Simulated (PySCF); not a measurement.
Compound: B(SMe2)F3, C2H6BF3S.
Structure used (PBE0-D3(BJ)/def2-SVP), in Å, numbered top down from 1:
```
atom  x, y, z in Å
B1     0.5075    0.6482   -1.5910
S2     0.4075    0.6409    0.5706
C3     0.9400   -1.0560    0.8478
C4    -1.3762    0.4940    0.7579
H5     0.4157   -1.7227    0.1500
H6     0.7621   -1.3459    1.8918
H7     2.0170   -1.0794    0.6346
H8    -1.7573   -0.2636    0.0598
H9    -1.6311    0.2457    1.7967
H10   -1.7964    1.4744    0.4974
F11    1.8374    0.5592   -1.8009
F12   -0.0904    1.8193   -1.8930
F13   -0.2052   -0.4660   -1.8995
```

Computed at PBE0/pcSseg-1 (PySCF, non-relativistic), with Q(11B) = 0.04059 b, Q(33S) = −0.0678 b: B1, 11B (I = 3/2): χzz = 1.679 MHz, η = 0.086; S2, 33S (I = 3/2): χzz = 36.53 MHz, η = 0.738.

Task: Where would the pure quadrupole (NQR) lines of 11B at B1 fall for the rigid, isolated species?

Result: From ν = (|χ|/2)√(1 + η²/3): ν = 0.841 MHz (boron bonded to 3 F and S).

Task: Find the zero-field quadrupole resonance frequencies of 33S at S2.

Result: From ν = (|χ|/2)√(1 + η²/3): ν = 19.86 MHz (sulfur bonded to B and 2 C).

In a crystal, neighbours and librations shift these lines. A larger basis could move these couplings by a tenth or more.

Run time: the PBE0/pcSseg-1 NMR shielding run behind this (13 atoms in its input) took 23 s on one thread of Arm Neoverse V1, with a peak memory of 0.89 GiB. The host was shared, so the time is rough.
